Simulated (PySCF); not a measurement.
Isomers of C7H12O4.

All values: PBE0/pcSseg-1 (PySCF) at GFN2-xTB geometries, gas phase, one conformer each.

(1) Rank by the highest IAO charge on any atom, lowest value first.
A. `[CH3:1][CH:2]([CH3:3])[O:4][C:5](=[O:6])[C@H:7]([CH3:8])[O:9][CH:10]=[O:11]` with C1–C2–O4–C5 -86°, C2–O4–C5–O6 2°, O4–C5–C7–C8 -93°, C5–C7–O9–C10 -56°, C7–O9–C10–O11 -3°
B. `[CH3:1][CH2:2][O:3][C:4](=[O:5])[C@H:6]([CH3:7])[O:8][C:9]([CH3:10])=[O:11]` with C1–C2–O3–C4 -84°, C2–O3–C4–O5 2°, O3–C4–C6–C7 -97°, C4–C6–O8–C9 -53°, C6–O8–C9–C10 177°
C. `[CH3:1][CH2:2][C@@H:3]([CH3:4])[O:5][C:6](=[O:7])[C:8](=[O:9])[O:10][CH3:11]` with C1–C2–C3–C4 177°, C2–C3–O5–C6 109°, C3–O5–C6–O7 3°, O5–C6–C8–O9 77°, C6–C8–O10–C11 -178°
D. `[CH3:1][O:2][C:3](=[O:4])[C:5](=[O:6])[O:7][C:8]([CH3:9])([CH3:10])[CH3:11]` with C1–O2–C3–O4 0°, O2–C3–C5–O6 0°, C3–C5–O7–C8 180°

Results:

(1) D (+0.471 e), C (+0.489 e), A (+0.513 e), B (+0.535 e).

All values together:

| SMILES | μ (D) | HOMO (eV) | LUMO (eV) | lowest IAO charge (e) | highest IAO charge (e) | lowest Hirshfeld charge (e) | highest Hirshfeld charge (e) |
| --- | --- | --- | --- | --- | --- | --- | --- |
| CCCOC(=O)[C@@H](C)OC=O | 2.36 | -8.13 | 0.01 | -0.460 (O) | +0.512 (C) | -0.253 (O) | +0.206 (C) |
| CC[C@@H](C)OC(=O)C(=O)OC | 2.46 | -7.86 | -0.35 | -0.443 (O) | +0.489 (C) | -0.249 (O) | +0.207 (C) |
| CCCCOC(=O)C(=O)OC | 0.86 | -7.84 | -1.48 | -0.435 (O) | +0.472 (C) | -0.247 (O) | +0.202 (C) |
| CC(C)OC(=O)[C@H](C)OC=O | 2.51 | -8.02 | 0.06 | -0.467 (O) | +0.513 (C) | -0.257 (O) | +0.202 (C) |
| COC(=O)C(=O)OC(C)(C)C | 0.51 | -7.63 | -1.44 | -0.441 (O) | +0.471 (C) | -0.250 (O) | +0.204 (C) |
| COC(=O)C(=O)OCC(C)C | 1.08 | -7.86 | -1.46 | -0.435 (O) | +0.473 (C) | -0.247 (O) | +0.204 (C) |
| CCCOC(=O)C(=O)OCC | 0.84 | -7.77 | -1.42 | -0.438 (O) | +0.473 (C) | -0.248 (O) | +0.200 (C) |
| CCOC(=O)C(=O)OC(C)C | 1.87 | -7.77 | -0.92 | -0.444 (O) | +0.482 (C) | -0.249 (O) | +0.203 (C) |
| CCOC(=O)[C@H](C)OC(C)=O | 1.77 | -7.93 | 0.18 | -0.475 (C) | +0.535 (C) | -0.259 (O) | +0.218 (C) |

Conformers: `[CH3:1][CH2:2][CH2:3][O:4][C:5](=[O:6])[C@@H:7]([CH3:8])[O:9][CH:10]=[O:11]` with C1–C2–C3–O4 68°, C2–C3–O4–C5 -108°, C3–O4–C5–O6 -4°, O4–C5–C7–C8 86°, C5–C7–O9–C10 61°; `[CH3:1][CH2:2][C@@H:3]([CH3:4])[O:5][C:6](=[O:7])[C:8](=[O:9])[O:10][CH3:11]` with C1–C2–C3–C4 177°, C2–C3–O5–C6 109°, C3–O5–C6–O7 3°, O5–C6–C8–O9 77°, C6–C8–O10–C11 -178°; `[CH3:1][CH2:2][CH2:3][CH2:4][O:5][C:6](=[O:7])[C:8](=[O:9])[O:10][CH3:11]` with C1–C2–C3–C4 -179°, C2–C3–C4–O5 -67°, C3–C4–O5–C6 109°, C4–O5–C6–O7 1°, O5–C6–C8–O9 -15°; `[CH3:1][CH:2]([CH3:3])[O:4][C:5](=[O:6])[C@H:7]([CH3:8])[O:9][CH:10]=[O:11]` with C1–C2–O4–C5 -86°, C2–O4–C5–O6 2°, O4–C5–C7–C8 -93°, C5–C7–O9–C10 -56°, C7–O9–C10–O11 -3°; `[CH3:1][O:2][C:3](=[O:4])[C:5](=[O:6])[O:7][C:8]([CH3:9])([CH3:10])[CH3:11]` with C1–O2–C3–O4 0°, O2–C3–C5–O6 0°, C3–C5–O7–C8 180°; `[CH3:1][O:2][C:3](=[O:4])[C:5](=[O:6])[O:7][CH2:8][CH:9]([CH3:10])[CH3:11]` with C1–O2–C3–O4 -1°, O2–C3–C5–O6 -22°, C3–C5–O7–C8 -179°, C5–O7–C8–C9 107°, O7–C8–C9–C10 -62°; `[CH3:1][CH2:2][CH2:3][O:4][C:5](=[O:6])[C:7](=[O:8])[O:9][CH2:10][CH3:11]` with C1–C2–C3–O4 179°, C2–C3–O4–C5 -170°, C3–O4–C5–O6 -1°, O4–C5–C7–O8 -19°, C5–C7–O9–C10 179°; `[CH3:1][CH2:2][O:3][C:4](=[O:5])[C:6](=[O:7])[O:8][CH:9]([CH3:10])[CH3:11]` with C1–C2–O3–C4 89°, C2–O3–C4–O5 1°, O3–C4–C6–O7 -51°, C4–C6–O8–C9 178°, C6–O8–C9–C10 157°; `[CH3:1][CH2:2][O:3][C:4](=[O:5])[C@H:6]([CH3:7])[O:8][C:9]([CH3:10])=[O:11]` with C1–C2–O3–C4 -84°, C2–O3–C4–O5 2°, O3–C4–C6–C7 -97°, C4–C6–O8–C9 -53°, C6–O8–C9–C10 177°.

Cost: 9 timed runs behind this (PBE0/pcSseg-1 NMR shielding; inputs of 23 atoms) took 41 s to 2.7 min of wall time each (median 80 s), on one thread of Arm Neoverse V1 or Arm Neoverse V2 (where recorded). Some hosts were shared, so the times are rough.
